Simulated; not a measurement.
## Reading a saddle point

A first-order saddle point of CH₃F₃OSi, closed shell, PBE0-D4/def2-TZVP, with one imaginary mode of 598i cm⁻¹:

```xyz
9
angstrom
Si -0.8040 -0.3008 -0.1279
F -0.5347 0.5057 1.6802
O 0.1379 -0.5258 -1.4239
C 1.0058 0.1494 -0.4078
H 0.3263 0.5358 1.0867
F -1.3028 -1.6455 0.5040
F -2.0166 0.6500 -0.4135
H 1.8437 -0.4885 -0.1278
H 1.3445 1.1197 -0.7701
```

Program: an electronic-structure code. Basis: def2-TZVPP and def2-QZVPP. Cores are frozen in the correlated methods. Extrapolation: Hartree–Fock as exp(−7.88 √X), correlation as X^−2.97.

Which contacts change along the imaginary mode, and what lies on either side? (A judgement: the text doesn't fix the answer.)

By the calculation: The step is CH₃F₃OSi ([CH3][O][Si]([F])([F])[F]) → CH₂F₂OSi ([F][Si]1([F])[CH2][O]1) + HF, with the molecules in contact on both sides. Shortening one way: Si1–C4, F2–H5; lengthening the same way: Si1–F2, C4–H5.
| pair | one side (Å) | saddle (Å) | other side (Å) |
| --- | --- | --- | --- |
| Si1–C4 | 2.70 | 1.89 | 1.78 |
| F2–H5 | 3.08 | 1.05 | 0.92 |
| Si1–F2 | 1.57 | 2.00 | 2.69 |
| C4–H5 | 1.09 | 1.69 | 3.24 |

Which side is lower, and how far does the saddle lie above each? (An estimate is asked for; the value comes from the calculation.)

Computed: The side with Si1–F2, C4–H5 short is lower by 85.73 kcal/mol; the saddle lies 95.98 kcal/mol above it and 10.25 kcal/mol above the other (CCSD(T) at an estimated basis limit (MP2 extrapolated from triple and quadruple zeta, plus CCSD(T) − MP2 in triple zeta); electronic energies).

T1 diagnostic: at most 0.013. The end structure is not quite a true minimum (one mode of 33i cm⁻¹).

Labels in which every atom is bracketed show which atoms are joined, not bond orders.

For scale, one of the runs: CCSD(T)/def2-TZVPP, 239 basis functions, launched by `dft run in.yaml --threads 8 --pin off --events-out ev --progress --plain --max-ram 19148MiB`. Time: 87 s of wall clock on 8 CPU threads of a Oxide Virtual Turin-like; the host was shared. Peak host memory: 5 GiB.
